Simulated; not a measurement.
Values are calculated unless marked as measured or tabulated.
Q: Code: a radial shooting solver on a logarithmic mesh with Libxc functionals. Model: scalar-relativistic Kohn-Sham, LDA (Slater exchange, VWN5 correlation), spin-polarised, spherical densities, finite nucleus; open shells are filled with parallel spins first (spin-orbit coupling, left out, can overturn this in heavy ions); Fermi nuclear charge, rms radius of each element as measured or else 0.836 A^(1/3) + 0.57 fm. Response by self-consistent Sternheimer equations with the Hartree and adiabatic LDA kernel, the relativistic mass of each level held fixed and spin-orbit coupling left out. For heavy and open-shell atoms this level of theory can miss by tens of per cent. Estimate the static dipole polarisabilities of Ac ([Rn] 6d1 7s2) and Cu ([Ar] 3d10 4s1) and the C6 coefficients of the three pairs.

A: alpha = 183.3 and 39.09 bohr^3; C6 = 3361 (Ac-Ac), 897.6 (Ac-Cu), 249.5 (Cu-Cu) hartree bohr^6.

Timing: of two timed runs behind this, the shorter took 0.62 s of wall time and the longer 1.8 s, on one thread (processor not recorded).
